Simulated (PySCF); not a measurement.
Excitations are Tamm–Dancoff values on a coarser integration grid. The basis has no diffuse functions, so Rydberg states are missing or too high.

Cartesian coordinates (Å):
```xyz
9

C      1.0896     0.5730    -0.0282
C      0.6823    -0.7271     0.0648
N     -0.6855    -0.6741     0.0415
C     -1.0386     0.6306    -0.0624
N      0.0098     1.4096    -0.1068
H      2.0998     0.9513    -0.0427
H      1.2221    -1.6558     0.1429
H     -1.3105    -1.4587     0.0923
H     -2.0689     0.9512    -0.1013
```
Charge 0, multiplicity 1.

Problem. Give the total energy, hole reorganisation energy (four-point) and S1–T1 gap (TDA) at the level ωB97X-D3(BJ)/def2-TZVP // PBE0-D3(BJ)/def2-TZVP in PySCF 2.14.0.

Solution. 
| Property | Value |
|---|---|
| total energy | -226.3895 Ha |
| hole reorganisation energy (four-point) | 0.507 eV |
| S1–T1 gap (TDA) | 2.28 eV |
